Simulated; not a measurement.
All-electron atom: the mercury ion Hg3+ in [Xe] 4f14 5d9. Calculated with a radial shooting solver on a logarithmic mesh with Libxc functionals: non-relativistic Kohn-Sham, PBE, spin-unpolarised, spherical densities, point nucleus; relativity is left out, which matters for an element this heavy.

Radial electron density D(r) = 4 pi r^2 rho(r):

| r (bohr) | D(r) (e/bohr) |
|---|---|
| 0.000849 | 2.906 |
| 0.001151 | 5.087 |
| 0.001559 | 8.752 |
| 0.002113 | 14.71 |
| 0.002864 | 23.97 |
| 0.003882 | 37.43 |
| 0.005261 | 55.22 |
| 0.00713 | 75.51 |
| 0.009662 | 93.55 |
| 0.0131 | 102.7 |
| 0.01775 | 100.2 |
| 0.02405 | 94.52 |
| 0.0326 | 103.6 |
| 0.04418 | 130.3 |
| 0.05987 | 144.4 |
| 0.0805 | 128.0 |
| 0.1091 | 120.8 |
| 0.1479 | 135.5 |
| 0.2004 | 108.3 |
| 0.2716 | 78.42 |
| 0.3681 | 91.47 |
| 0.4988 | 67.72 |
| 0.676 | 30.38 |
| 0.9162 | 21.92 |
| 1.242 | 15.54 |
| 1.683 | 6.276 |
| 2.281 | 1.461 |
| 3.091 | 0.1795 |
| 4.189 | 0.008436 |

D(r) has 4 maxima, at r = 0.0141, 0.0585, 0.149, 0.377 bohr, and minima at 0.0246, 0.0999, 0.272 bohr, inside which lie 1.94, 11.48, 30.48 electrons.

Timing: the run behind this took 0.14 s on one thread (processor not recorded).
